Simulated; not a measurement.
All-electron atom: Es2+ in [Xe] 4f14 5d10 5f11 6s1.5 6p6 7s0.5 (fractional occupations, a model configuration).

Method: scalar-relativistic Kohn-Sham, r2SCAN, spin-polarised, spherical densities, finite nucleus; open shells are filled with parallel spins first (spin-orbit coupling, left out, can overturn this in heavy ions); meta-GGA in the generalised Kohn-Sham scheme; Fermi nuclear charge, rms radius 5.85 fm (estimated from 0.836 A^(1/3) + 0.57 fm); computed with a radial shooting solver on a logarithmic mesh with Libxc functionals.

Energy parts (hartree):
part                       energy
total                 -33796.8508
kinetic                41073.3299
electron-nucleus      -86721.1810
Hartree                12390.8046
exchange-correlation    -539.8044

Orbitals (lengths in bohr, moments of r in powers of bohr):
1s up: occ. 1; eigenvalue (hartree) -5113.809; <1/r> 140.8; <r^4> 1.313e-07
1s down: occ. 1; eigenvalue (hartree) -5113.807; <1/r> 140.8; <r^4> 1.313e-07
2s up: occ. 1; eigenvalue (hartree) -986.0636; <1/r> 33.28; <r^4> 0.00001729
2s down: occ. 1; eigenvalue (hartree) -986.0626; <1/r> 33.28; <r^4> 0.00001729
2p up: occ. 3; eigenvalue (hartree) -796.3258; <1/r> 26.56; <r^4> 0.00001709
2p down: occ. 3; eigenvalue (hartree) -796.3246; <1/r> 26.56; <r^4> 0.00001709
3s up: occ. 1; eigenvalue (hartree) -255.7540; <1/r> 12.18; <r^4> 0.0006069
3s down: occ. 1; eigenvalue (hartree) -255.7311; <1/r> 12.18; <r^4> 0.0006068
3p up: occ. 3; eigenvalue (hartree) -203.8157; <1/r> 10.32; <r^4> 0.0007704
3p down: occ. 3; eigenvalue (hartree) -203.7913; <1/r> 10.32; <r^4> 0.0007703
3d up: occ. 5; eigenvalue (hartree) -163.6176; <1/r> 9.472; <r^4> 0.0006030
3d down: occ. 5; eigenvalue (hartree) -163.5986; <1/r> 9.472; <r^4> 0.0006029
4s up: occ. 1; eigenvalue (hartree) -68.63295; <1/r> 5.332; <r^4> 0.01179
4s down: occ. 1; eigenvalue (hartree) -68.62042; <1/r> 5.330; <r^4> 0.01180
4p up: occ. 3; eigenvalue (hartree) -51.67031; <1/r> 4.600; <r^4> 0.01702
4p down: occ. 3; eigenvalue (hartree) -51.66162; <1/r> 4.599; <r^4> 0.01702
4d up: occ. 5; eigenvalue (hartree) -36.27962; <1/r> 4.147; <r^4> 0.02101
4d down: occ. 5; eigenvalue (hartree) -36.26878; <1/r> 4.147; <r^4> 0.02100
4f up: occ. 7; eigenvalue (hartree) -20.64351; <1/r> 3.804; <r^4> 0.02171
4f down: occ. 7; eigenvalue (hartree) -20.62296; <1/r> 3.804; <r^4> 0.02167
5s up: occ. 1; eigenvalue (hartree) -16.23193; <1/r> 2.444; <r^4> 0.1977
5s down: occ. 1; eigenvalue (hartree) -16.16920; <1/r> 2.450; <r^4> 0.1963
5p up: occ. 3; eigenvalue (hartree) -10.85672; <1/r> 2.084; <r^4> 0.3329
5p down: occ. 3; eigenvalue (hartree) -10.77195; <1/r> 2.090; <r^4> 0.3299
5d up: occ. 5; eigenvalue (hartree) -5.61573; <1/r> 1.752; <r^4> 0.6446
5d down: occ. 5; eigenvalue (hartree) -5.51278; <1/r> 1.758; <r^4> 0.6406
5f up: occ. 7; eigenvalue (hartree) -0.84478; <1/r> 1.198; <r^4> 4.872
5f down: occ. 4; eigenvalue (hartree) -0.74348; <1/r> 1.186; <r^4> 5.527
6s up: occ. 1; eigenvalue (hartree) -2.85399; <1/r> 1.044; <r^4> 4.714
6s down: occ. 0.5; eigenvalue (hartree) -2.75292; <1/r> 1.033; <r^4> 4.914
6p up: occ. 3; eigenvalue (hartree) -1.57648; <1/r> 0.8118; <r^4> 12.19
6p down: occ. 3; eigenvalue (hartree) -1.51030; <1/r> 0.7984; <r^4> 12.73
6d up: occ. 0; eigenvalue (hartree) -0.53275; <1/r> 0.5014; <r^4> 90.22
6d down: occ. 0; eigenvalue (hartree) -0.49286; <1/r> 0.4945; <r^4> 98.58
7s up: occ. 0.5; eigenvalue (hartree) -0.60589; <1/r> 0.3882; <r^4> 193.3
7s down: occ. 0; eigenvalue (hartree) -0.55573; <1/r> 0.3887; <r^4> 203.3
7p up: occ. 0; eigenvalue (hartree) -0.38420; <1/r> 0.3093; <r^4> 426.5

The highest occupied level is 7s up at -16.487 eV. The density falls to 0.001 e/bohr^3 at r = 3.87 bohr. The electron density at the nucleus is 1.255e+07 e/bohr^3 (large components only). The spin density at the nucleus is 1696 e/bohr^3 (1s 7, 2s 1, 3s -21, 4s 30, 5s -77, 6s 1558, 7s 198).

Run time: the run behind this took 0.36 s (wall time) on one thread (processor not recorded).
